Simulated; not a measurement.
CH$_{5}$FINOZr, SMILES `C[O][Zr]([NH2])([F])[I]`. Total charge 0; spin multiplicity 1. Zr, I takes the def2 core potential.

```xyz
11

C     1.1962    1.8610   -0.0028
O     0.3466    0.7612    0.1124
Zr   -0.9933   -0.5511    0.3309
N    -0.1874   -2.2912   -0.2826
F    -1.5866   -0.7522    2.1349
I    -3.1359    0.1110   -1.2733
H     1.2877    2.3742    0.9584
H     0.8022    2.5629   -0.7428
H     2.1894    1.5331   -0.3221
H    -0.5552   -3.2063   -0.0557
H     0.6363   -2.4027   -0.8574
```

Task: List the harmonic frequencies (cm⁻¹, unscaled) at PBE0-D4/def2-TZVP. (An estimate is asked.)

Result: the program gave: 27, 45, 71, 107, 119, 151, 161, 188, 231, 269, 480, 486, 556, 655, 662, 1176, 1179, 1219, 1476, 1488, 1489, 1540, 3031, 3107, 3109, 3556, 3652.

Task: Is this a minimum?

Result: Yes, all 27 modes are real.

Task: Give the ideal-gas thermochemistry at 298.15 K and 1 bar (rigid rotor, harmonic oscillator; point group C1, symmetry number 1).

Result: Zero-point energy 180.8 kJ/mol; H(298) − E = 211.1 kJ/mol; entropy 455.9 J/(mol·K), of which translation 179.3, rotation 128.4, vibration 148.1; G(298) − E = 75.2 kJ/mol. Modes under 100 cm⁻¹ are hindered rotations or soft bends, so the harmonic entropy is rough.

Task: And at 400, 500, 600, 800 and 1000 K?

Result: 
```csv
T (K),H − E (kJ/mol),S (J/mol/K),G − E (kJ/mol)
400,226.1,499.1,26.5
500,242.2,535.1,-25.3
600,259.5,566.6,-80.4
800,296.8,620.1,-199.3
1000,336.9,664.7,-327.9
```

Task: Rotational constants (cm⁻¹)?

Result: 0.05427, 0.02135, 0.01848.

Wall-clock times of runs on this molecule (11 atoms): PBE0-D4/def2-TZVP relaxation, 1.8 min; PBE0-D4/def2-TZVP vibrational analysis, 2.6 min. They ran on one NVIDIA H100 GPU, with 2 threads (processor not recorded). Some GPUs were shared with other jobs. The program was a development build.
